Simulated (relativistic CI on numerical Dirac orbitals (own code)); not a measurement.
# Line list: Electric-dipole lines, Th XLI

These numbers are calculated, not measured: Dirac-Coulomb-Breit CI, orbitals from a KLI potential per configuration, model QED (radiative potential, 1s self-energy scaled to tabulated hydrogen-like ionisation energies), unscaled Slater integrals (own radial code, finite nucleus).

CI space (outside the closed core [Ar] 3d10): 4s²4p⁶4d¹⁰4f⁴, 4s²4p⁶4d¹⁰4f³5s, 4s²4p⁵4d¹⁰4f⁵, 4s²4p⁶4d¹⁰4f²5s², 4s²4p⁶4d¹⁰4f²5s5p, 4s4p⁶4d¹⁰4f⁵, 4s²4p⁶4d¹⁰4f³5d, 4s²4p⁶4d¹⁰4f²5p², 4s²4p⁶4d⁹4f³5s², 4s²4p⁶4d¹⁰4f³6s. Levels of other configurations are missing.

| λ vac (nm) | Lower | Upper | A (s⁻¹) | log gf | S velocity/length |
| --- | --- | --- | --- | --- | --- |
| 2.0548 | 4s²4p⁶4d¹⁰4f⁴ ⁵I4 [1] | 4s²4p⁶4d¹⁰4f³5d ⁵K°5 [200] | 2.92e+11 | -0.69 | 0.92 |
| 2.0854 | 4s²4p⁶4d¹⁰4f⁴ ⁵I5 [3] | 4s²4p⁶4d¹⁰4f³5d ⁵K°5 [200] | 1.10e+09 | -3.10 | 0.95 |
| 2.0864 | 4s²4p⁶4d¹⁰4f⁴ ⁵I5 [3] | 4s²4p⁶4d¹⁰4f³5d ⁵L°6 [199] | 6.25e+07 | -4.28 | 0.96 |
| 2.0992 | 4s²4p⁶4d¹⁰4f⁴ ⁵I4 [4] | 4s²4p⁶4d¹⁰4f³5d ⁵K°5 [200] | 7.44e+09 | -2.27 | 0.95 |
| 2.1003 | 4s²4p⁶4d¹⁰4f⁴ ⁵I6 [5] | 4s²4p⁶4d¹⁰4f³5d ⁵K°5 [200] | 7.28e+09 | -2.28 | 0.95 |
| 2.1013 | 4s²4p⁶4d¹⁰4f⁴ ⁵I6 [5] | 4s²4p⁶4d¹⁰4f³5d ⁵L°6 [199] | 1.56e+09 | -2.87 | 0.95 |
| 2.1064 | 4s²4p⁶4d¹⁰4f⁴ ³K7 [7] | 4s²4p⁶4d¹⁰4f³5d ⁵L°6 [199] | 3.11e+09 | -2.57 | 0.96 |
| 2.1219 | 4s²4p⁶4d¹⁰4f⁴ ³G5 [14] | 4s²4p⁶4d¹⁰4f³5d ⁵K°5 [200] | 1.27e+09 | -3.03 | 0.97 |
| 2.1228 | 4s²4p⁶4d¹⁰4f⁴ ³G5 [14] | 4s²4p⁶4d¹⁰4f³5d ⁵L°6 [199] | 8.11e+08 | -3.15 | 0.97 |
| 2.1306 | 4s²4p⁶4d¹⁰4f⁴ ³K6 [15] | 4s²4p⁶4d¹⁰4f³5d ⁵K°5 [200] | 2.13e+09 | -2.80 | 0.98 |
| 2.1316 | 4s²4p⁶4d¹⁰4f⁴ ³K6 [15] | 4s²4p⁶4d¹⁰4f³5d ⁵L°6 [199] | 4.91e+08 | -3.36 | 0.98 |
| 2.1321 | 4s²4p⁶4d¹⁰4f⁴ ⁵F4 [16] | 4s²4p⁶4d¹⁰4f³5d ⁵K°5 [200] | 5.64e+08 | -3.37 | 0.99 |
| 2.1387 | 4s²4p⁶4d¹⁰4f⁴ ⁵I7 [17] | 4s²4p⁶4d¹⁰4f³5d ⁵L°6 [199] | 6.26e+08 | -3.25 | 0.98 |
| 2.1471 | 4s²4p⁶4d¹⁰4f⁴ ³H4 [21] | 4s²4p⁶4d¹⁰4f³5d ⁵K°5 [200] | 1.16e+09 | -3.06 | 1.00 |
| 2.1495 | 4s²4p⁶4d¹⁰4f⁴ ⁵G5 [23] | 4s²4p⁶4d¹⁰4f³5d ⁵K°5 [200] | 2.85e+08 | -3.66 | 1.00 |
| 2.1513 | 4s²4p⁶4d¹⁰4f⁴ ³H6 [25] | 4s²4p⁶4d¹⁰4f³5d ⁵K°5 [200] | 3.37e+08 | -3.59 | 0.98 |
| 2.1514 | 4s²4p⁶4d¹⁰4f⁴ ⁵F5 [26] | 4s²4p⁶4d¹⁰4f³5d ⁵K°5 [200] | 6.10e+08 | -3.33 | 1.00 |
| 2.1523 | 4s²4p⁶4d¹⁰4f⁴ ³H6 [25] | 4s²4p⁶4d¹⁰4f³5d ⁵L°6 [199] | 1.12e+09 | -2.99 | 1.00 |
| 2.1524 | 4s²4p⁶4d¹⁰4f⁴ ⁵F5 [26] | 4s²4p⁶4d¹⁰4f³5d ⁵L°6 [199] | 1.96e+08 | -3.75 | 1.00 |
| 2.1606 | 4s²4p⁶4d¹⁰4f⁴ ³F4 [32] | 4s²4p⁶4d¹⁰4f³5d ⁵K°5 [200] | 1.43e+08 | -3.96 | 1.01 |
| 2.1616 | 4s²4p⁶4d¹⁰4f⁴ ³H5 [35] | 4s²4p⁶4d¹⁰4f³5d ⁵K°5 [200] | 2.19e+08 | -3.77 | 1.02 |
| 2.1693 | 4s²4p⁶4d¹⁰4f⁴ ³I7 [38] | 4s²4p⁶4d¹⁰4f³5d ⁵L°6 [199] | 5.34e+07 | -4.31 | 1.02 |
| 2.1768 | 4s²4p⁶4d¹⁰4f⁴ ³H4 [42] | 4s²4p⁶4d¹⁰4f³5d ⁵K°5 [200] | 4.43e+08 | -3.46 | 1.02 |
| 2.1812 | 4s²4p⁶4d¹⁰4f⁴ ³K6 [44] | 4s²4p⁶4d¹⁰4f³5d ⁵L°6 [199] | 4.31e+08 | -3.40 | 1.04 |
| 2.1857 | 4s²4p⁶4d¹⁰4f⁴ ³G4 [48] | 4s²4p⁶4d¹⁰4f³5d ⁵K°5 [200] | 1.73e+08 | -3.86 | 1.03 |
| 2.1862 | 4s²4p⁶4d¹⁰4f⁴ ³I5 [50] | 4s²4p⁶4d¹⁰4f³5d ⁵K°5 [200] | 8.86e+08 | -3.16 | 1.03 |
| 2.2196 | 4s²4p⁶4d¹⁰4f⁴ ³F4 [71] | 4s²4p⁶4d¹⁰4f³5d ⁵K°5 [200] | 1.19e+08 | -4.02 | 1.05 |
| 2.2299 | 4s²4p⁶4d¹⁰4f⁴ ³H4 [76] | 4s²4p⁶4d¹⁰4f³5d ⁵K°5 [200] | 2.44e+08 | -3.70 | 1.07 |
| 2.2615 | 4s²4p⁶4d¹⁰4f⁴ ³H4 [89] | 4s²4p⁶4d¹⁰4f³5d ⁵K°5 [200] | 1.68e+08 | -3.85 | 1.09 |
| 3.4662 | 4s²4p⁶4d¹⁰4f⁴ ³F2 [2] | 4s²4p⁶4d¹⁰4f³5s ³D°2 [137] | 1.62e+07 | -4.84 | 2.59 |
| 3.4671 | 4s²4p⁶4d¹⁰4f⁴ ⁵I4 [1] | 4s²4p⁶4d¹⁰4f³5s ³G°3 [125] | 1.09e+07 | -4.86 | 2.60 |
| 3.4681 | 4s²4p⁶4d¹⁰4f⁴ ³F2 [2] | 4s²4p⁶4d¹⁰4f³5s ³D°1 [136] | 2.60e+07 | -4.85 | 2.63 |
| 3.4793 | 4s²4p⁶4d¹⁰4f⁴ ⁵I6 [5] | 4s²4p⁶4d¹⁰4f³5s ¹H°5 [149] | 9.49e+06 | -4.72 | 2.63 |
| 3.5674 | 4s²4p⁶4d¹⁰4f⁴ ³G3 [8] | 4s²4p⁶4d¹⁰4f³5s ⁵D°3 [135] | 1.41e+07 | -4.72 | 2.76 |
| 3.5929 | 4s²4p⁶4d¹⁰4f⁴ ³F2 [2] | 4s²4p⁶4d¹⁰4f³5s ⁵G°3 [115] | 1.41e+07 | -4.72 | 2.78 |
| 3.5956 | 4s²4p⁶4d¹⁰4f⁴ ⁵I4 [4] | 4s²4p⁶4d¹⁰4f³5s ³G°3 [125] | 8.60e+06 | -4.93 | 2.83 |
| 3.6019 | 4s²4p⁶4d¹⁰4f⁴ ⁵I4 [4] | 4s²4p⁶4d¹⁰4f³5s ¹G°4 [122] | 9.31e+06 | -4.79 | 2.83 |
| 3.6124 | 4s²4p⁶4d¹⁰4f⁴ ³M8 [9] | 4s²4p⁶4d¹⁰4f³5s ³K°8 [126] | 7.11e+06 | -4.63 | 2.81 |
| 3.6257 | 4s²4p⁶4d¹⁰4f⁴ ³M10 [41] | 4s²4p⁶4d¹⁰4f³5s ³L°9 [163] | 1.54e+07 | -4.24 | 2.81 |
| 3.6262 | 4s²4p⁶4d¹⁰4f⁴ ⁵F4 [16] | 4s²4p⁶4d¹⁰4f³5s ⁵F°5 [138] | 1.37e+07 | -4.53 | 2.85 |
| 3.6390 | 4s²4p⁶4d¹⁰4f⁴ ³F2 [2] | 4s²4p⁶4d¹⁰4f³5s ³D°2 [111] | 1.15e+07 | -4.94 | 2.89 |
| 3.6545 | 4s²4p⁶4d¹⁰4f⁴ ⁵G4 [20] | 4s²4p⁶4d¹⁰4f³5s ³H°4 [141] | 1.97e+07 | -4.45 | 2.88 |
| 3.6732 | 4s²4p⁶4d¹⁰4f⁴ ¹L8 [53] | 4s²4p⁶4d¹⁰4f³5s ¹L°8 [166] | 2.02e+07 | -4.16 | 2.92 |
| 3.6829 | 4s²4p⁶4d¹⁰4f⁴ ⁵F1 [6] | 4s²4p⁶4d¹⁰4f³5s ⁵G°2 [114] | 1.34e+07 | -4.87 | 2.97 |
| 3.8610 | 4s²4p⁶4d¹⁰4f⁴ ¹L8 [53] | 4s²4p⁶4d¹⁰4f³5s ³L°7 [128] | 1.97e+07 | -4.18 | 3.27 |

Terms are leading LS components. Brackets give the number of a level in order of energy, since labels repeat. The list gives strong lines, with weight on those to low levels, among the lowest 200 of 2929 levels, so that lines to higher ones, which can be the strongest, are missing. Levels whose partners in the same complex of configurations lie outside the list can be far off, and so can their lines. Rates are taken at the computed energies, electric ones in the length gauge. A velocity-to-length ratio far from 1 marks an uncertain rate.

At this charge energies of transitions that change n are usually good to better than 1 %, and those within a shell (Δn = 0) to a few per cent. Terms inside the open d or f shell come out 10 to 20 % too wide with unscaled integrals.

LS names give the leading component of a level, which can be under half, so a name can repeat, a term be missing and a line seem to break the LS rules.

Cost: the calculation behind this took 1.6 s of wall time on one thread (processor not recorded).
